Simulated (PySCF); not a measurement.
Species: C₆H₇FOS₂.
Numbering: `[O:1]=[CH:2][C@@H:3]([F:4])[C@H:5]1[CH:6]=[CH:7][S:8][S:9][CH2:10]1`

Probes without a nucleus sit at each ring's centroid and 1 Å off its mean plane on both sides; NICS is minus the shielding there, NICSzz its component along the normal. Level: GIAO PBE0/pcSseg-1 (PySCF, non-relativistic, gas phase) on the GFN2-xTB geometry, one conformer.

Ring bond lengths (Å), with Mayer bond orders in brackets: C5–C6 1.502 (1.04), C6–C7 1.328 (1.86), C7–S8 1.751 (1.05), S8–S9 2.050 (1.00), S9–C10 1.826 (0.98), C10–C5 1.527 (1.01).

Task: Give the NICS values of each ring in ppm.

Result: 
```tsv
ring	type	NICS(0)	NICS(1), two faces	NICS(1)zz, two faces	rms pucker (Å)	centre to ring atoms, mean (Å)
C5–C6–C7–S8–S9–C10	6-membered ring with 2 S; formal bonds 1 double, 5 single	-2.6	-2.3 / -2.1	1.9 / 1.1	0.28	1.60
```

Task: What can be read from them?

Result: 
- C5–C6–C7–S8–S9–C10: mean NICS(1)zz 1.5 ppm, near zero. C5, C10 have four or more neighbours; no verdict on aromaticity is drawn.

Task: Give the inner angles of the rings and the Hirshfeld charges of the ring atoms.

Result: 
- C5–C6–C7–S8–S9–C10: C5 114.0° (-0.034 e), C6 127.9° (-0.067 e), C7 128.3° (-0.074 e), S8 101.7° (+0.023 e), S9 97.2° (+0.002 e), C10 112.3° (-0.079 e); sum 681.4° against 720° for a flat convex ring.

Task: What are the shieldings of the ring atoms and their hydrogens in the same run (means over atoms taken as equivalent)?

Result: 
```json
{"atoms": "C5", "environment": "allylic carbon", "σ isotropic (ppm)": "146.5", "principal values of the symmetric part, first atom (ppm)": "128.2, 138.9, 172.2"}
{"atoms": "C6", "environment": "alkene CH carbon", "σ isotropic (ppm)": "58.1", "principal values of the symmetric part, first atom (ppm)": "-48.9, 61.0, 162.3"}
{"atoms": "C7", "environment": "alkene CH carbon", "σ isotropic (ppm)": "49.6", "principal values of the symmetric part, first atom (ppm)": "-58.5, 51.7, 155.7"}
{"atoms": "S8", "environment": "disulfide sulfur", "σ isotropic (ppm)": "457.2", "principal values of the symmetric part, first atom (ppm)": "273.0, 488.6, 610.1"}
{"atoms": "S9", "environment": "disulfide sulfur", "σ isotropic (ppm)": "481.7", "principal values of the symmetric part, first atom (ppm)": "302.7, 496.6, 645.7"}
{"atoms": "C10", "environment": "sp3 carbon bound to sulfur", "σ isotropic (ppm)": "150.3", "principal values of the symmetric part, first atom (ppm)": "131.8, 151.7, 167.5"}
{"atoms": "H on C5", "environment": "methine hydrogen", "σ isotropic (ppm)": "28.82", "principal values of the symmetric part, first atom (ppm)": "24.9, 26.0, 35.6"}
{"atoms": "H on C6", "environment": "vinylic hydrogen", "σ isotropic (ppm)": "25.59", "principal values of the symmetric part, first atom (ppm)": "22.4, 26.8, 27.6"}
{"atoms": "H on C7", "environment": "vinylic hydrogen", "σ isotropic (ppm)": "24.97", "principal values of the symmetric part, first atom (ppm)": "22.0, 25.2, 27.8"}
{"atoms": "H on C10", "environment": "methylene hydrogen", "σ isotropic (ppm)": "28.90", "principal values of the symmetric part, first atom (ppm)": "23.5, 27.5, 35.7"}
{"atoms": "H on C10", "environment": "methylene hydrogen", "σ isotropic (ppm)": "28.82", "principal values of the symmetric part, first atom (ppm)": "23.8, 27.6, 35.0"}
```

Hardware: an Intel Xeon at 2.50 GHz with one thread, no GPU, shared host with 64 logical CPUs at a one-minute load of 54. Cost: 3.2 min wall, 2.2 min CPU, 1.0 GiB resident at most. This is the whole shielding run at PBE0/pcSseg-1, SCF included.

The values belong to the conformer `[O:1]=[CH:2][C@@H:3]([F:4])[C@H:5]1[CH:6]=[CH:7][S:8][S:9][CH2:10]1`: O1–C2–C3–F4 -177°, C2–C3–C5–C6 178°.
